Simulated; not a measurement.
Values are calculated unless marked as measured or tabulated.
Sc I, 21 electrons, occupied as [Ar] 3d1 4s2. Code: a radial shooting solver on a logarithmic mesh with Libxc functionals. Model: non-relativistic Kohn-Sham, PBE, spin-polarised, spherical densities, point nucleus; open shells are filled with parallel spins first.

Radial electron density D(r) = 4 pi r^2 rho(r):

| r (bohr) | D(r) (e/bohr) | spin D(r) |
|---|---|---|
| 0.004184 | 1.142 | -0.00000207 |
| 0.004833 | 1.483 | -0.00000271 |
| 0.005581 | 1.916 | -0.00000355 |
| 0.006394 | 2.431 | -0.00000458 |
| 0.007384 | 3.110 | -0.00000599 |
| 0.00846 | 3.902 | -0.00000773 |
| 0.00977 | 4.926 | -0.0000102 |
| 0.01128 | 6.166 | -0.0000134 |
| 0.01293 | 7.555 | -0.0000175 |
| 0.01493 | 9.266 | -0.0000235 |
| 0.0171 | 11.11 | -0.0000314 |
| 0.01975 | 13.26 | -0.0000433 |
| 0.02281 | 15.57 | -0.0000607 |
| 0.02614 | 17.80 | -0.0000849 |
| 0.03019 | 20.09 | -0.000123 |
| 0.03458 | 22.01 | -0.000176 |
| 0.03994 | 23.60 | -0.000260 |
| 0.04613 | 24.54 | -0.000384 |
| 0.05285 | 24.70 | -0.000550 |
| 0.06103 | 24.08 | -0.000794 |
| 0.06992 | 22.84 | -0.00110 |
| 0.08075 | 21.14 | -0.00149 |
| 0.09326 | 19.48 | -0.00192 |
| 0.1068 | 18.45 | -0.00225 |
| 0.1234 | 18.35 | -0.00231 |
| 0.1414 | 19.38 | -0.00174 |
| 0.1633 | 21.46 | 0.000174 |
| 0.1886 | 23.92 | 0.00440 |
| 0.216 | 25.73 | 0.0117 |
| 0.2495 | 26.19 | 0.0247 |
| 0.2881 | 24.58 | 0.0448 |
| 0.3301 | 21.21 | 0.0722 |
| 0.3812 | 16.48 | 0.112 |
| 0.4368 | 12.05 | 0.159 |
| 0.5044 | 8.579 | 0.221 |
| 0.5825 | 7.018 | 0.292 |
| 0.6674 | 7.148 | 0.364 |
| 0.7708 | 8.135 | 0.436 |
| 0.883 | 8.891 | 0.489 |
| 1.02 | 8.773 | 0.520 |
| 1.178 | 7.583 | 0.520 |
| 1.349 | 5.850 | 0.493 |
| 1.558 | 3.960 | 0.439 |
| 1.785 | 2.541 | 0.373 |
| 2.062 | 1.586 | 0.301 |
| 2.381 | 1.106 | 0.232 |
| 2.728 | 0.9123 | 0.173 |
| 3.151 | 0.8023 | 0.117 |
| 3.61 | 0.6874 | 0.0725 |
| 4.169 | 0.5255 | 0.0370 |
| 4.814 | 0.3486 | 0.0146 |
| 5.516 | 0.2051 | 0.00375 |
| 6.37 | 0.09991 | -0.000581 |
| 7.298 | 0.04311 | -0.00127 |
| 8.428 | 0.01454 | -0.000816 |
| 9.734 | 0.003882 | -0.000329 |
| 11.15 | 0.0008785 | -0.0000992 |
| 12.88 | 0.0001380 | -0.0000199 |

D(r) has 3 maxima, at r = 0.0508, 0.240, 0.934 bohr, and minima at 0.117, 0.611 bohr, inside which lie 2.15, 10.37 electrons.

The calculation behind this took 0.14 s of wall time on one thread (processor not recorded).
